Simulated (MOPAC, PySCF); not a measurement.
Isomers of H4B2Si. Isolated molecules, 0 K electronic values unless said otherwise. One relaxed conformer stands for each flexible species; it need not be the lowest. Strings in code marks are SMILES.

Quantity: vertical ionisation energy (energy after one electron is removed minus that of the parent at the parent's geometry), in eV.

Level 1: B3LYP/6-31G* // B3LYP-D3(BJ)/def2-TZVP (PySCF)
Level 2: PBE/6-31G* // B3LYP-D3(BJ)/def2-TZVP (PySCF)
Level 3: minus the HOMO energy of AM1 // B3LYP-D3(BJ)/def2-TZVP (MOPAC)
Level 4: minus the HOMO energy of PM6 // B3LYP-D3(BJ)/def2-TZVP (MOPAC)

```json
[
 {"species": "`B1B[SiH2]1`", "level 1": "8.95", "level 2": "9.05", "level 3": "8.48", "level 4": "8.08"},
 {"species": "`BB=[SiH2]`", "level 1": "8.19", "level 2": "8.26", "level 3": "8.08", "level 4": "7.32"},
 {"species": "`[H]/B=[SiH]\\B`", "level 1": "8.19", "level 2": "8.30", "level 3": "8.29", "level 4": "7.36"}
]
```
